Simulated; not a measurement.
Polarisability of the fluorine ion F2+, [He] 2s2 2p3, at imaginary frequency. All-electron calculation, scalar-relativistic Kohn-Sham, LB94 model potential, spin-polarised, spherical densities, finite nucleus; open shells are filled with parallel spins first; Fermi nuclear charge, rms radius 2.8976 fm. Program: a radial shooting solver on a logarithmic mesh with Libxc functionals. Response by self-consistent Sternheimer equations with the Hartree and adiabatic LDA kernel, the relativistic mass of each level held fixed and spin-orbit coupling left out.

w (hartree),alpha1(iw) (bohr^3)
0.00266,1.235
0.0143,1.234
0.0360,1.233
0.0697,1.228
0.118,1.217
0.186,1.192
0.280,1.145
0.413,1.066
0.605,0.9470
0.892,0.7931
1.35,0.6120
2.12,0.4129
3.59,0.2217
6.94,0.08235
17.5,0.01649

Static values: alpha1 = 1.235 bohr^3 (0.1830 angstrom^3; uncoupled 1.605). C6 = 1.552, triple-dipole C9 = 1.307 atomic units. One-pole (London) frequency 4 C6 / (3 alpha1^2) = 1.357 hartree, against 2.223 for minus the highest occupied eigenvalue.

The calculation behind this took 0.26 s of wall time on one thread (processor not recorded).
